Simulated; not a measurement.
Consider the formal exchange of groups at a Zn–Br bond: `C[N](C)[Zn][Br]` + CH₄ → `[CH3][Zn][N](C)C` + HBr.

Calculated with an electronic-structure code (gas phase, PBE0-D4/def2-TZVP geometries, no zero-point term in ΔE). CCSD(T)/CBS is the MP2 limit (def2-TZVPP, def2-QZVPP) plus CCSD(T) − MP2 in def2-TZVPP, frozen cores. This one scheme is used for every species. For Br outer-core shells are correlated without core-valence functions, which leaves a few kJ/mol of doubt a bond. Scalar relativity is left out up to krypton. One conformer a species, not always the lowest.

`C[N](C)[Zn][Br]`:

```xyz
11

C    -0.193   -0.141    1.329
N     0.162    0.023   -0.055
C    -0.978   -0.020   -0.931
Zn    1.855    0.255   -0.631
Br    3.947    0.543   -1.343
H     0.687   -0.106    1.976
H    -0.694   -1.106    1.510
H    -0.882    0.648    1.670
H    -1.515   -0.978   -0.855
H    -1.703    0.775   -0.695
H    -0.687    0.107   -1.976
```

CH₄:

Z-matrix (Å, degrees):
```
C
H 1 1.090
H 1 1.090 2 109.5
H 1 1.090 2 109.5 3 -120.0
H 1 1.090 2 109.5 3 120.0
```

`[CH3][Zn][N](C)C`:

Cartesian coordinates in Å:
```
C 2.227 -1.541 -1.333
Zn 0.806 -0.558 -0.481
N -0.537 0.371 0.320
C -0.564 1.802 0.437
C -1.690 -0.244 0.914
H 1.824 -2.307 -2.000
H 2.865 -2.032 -0.594
H 2.852 -0.872 -1.930
H -0.591 2.131 1.489
H 0.318 2.258 -0.021
H -1.449 2.241 -0.054
H -1.773 -0.016 1.990
H -2.629 0.098 0.446
H -1.659 -1.332 0.816
```

HBr:

Z-matrix (Å, degrees):
```
Br
H 1 1.420
```

```
           species  CCSD/CBS(def2) energy (Eh)
 `C[N](C)[Zn][Br]`                 -4486.11939
               CH₄                   -40.45584
`[CH3][Zn][N](C)C`                 -1952.59803
               HBr                 -2573.91032
```

(1) Work out ΔE.

Largest T1 diagnostic among the species: 0.014.

Results:

(1) ΔE = (-1952.59803) + (-2573.91032) − (-4486.11939) − (-40.45584) = 0.06688 Eh = +1.82 eV. CCSD(T)/CBS gives +1.77 eV.

Leaving LDA and LC-ωPBE aside and taking each functional with its dispersion term where it has one, the values, not all of them listed here, spread over 0.30 eV, from revPBE-D4 to BHLYP-D4. LDA lies −0.10 eV from PBE without D4. From r2SCAN to r2SCAN0 (25 % exact exchange), in def2-TZVPP and without D4, ΔE moves by +0.09 eV.

Wall times of runs on species here (2 to 14 atoms): CCSD(T)/def2-TZVPP single point (2 runs), 0.55 to 0.89 s each on 2 threads; PBE0-D4/def2-TZVPP single point (4 runs), 0.25 to 9 s each on 2 threads, plus one NVIDIA H100 GPU for one of the runs; CCSD(T)/def2-QZVPP single point (2 runs), 4.8 to 6.5 s each on 2 threads; PBE0-D4/def2-TZVP vibrational analysis (4 runs), 1.7 s to 6.3 min each on 2 threads, plus one NVIDIA H100 GPU for 2 of the runs. The processor was AMD EPYC 7R13 (where recorded). Some hosts and some GPUs were shared, so the times are rough. The program was a development build.
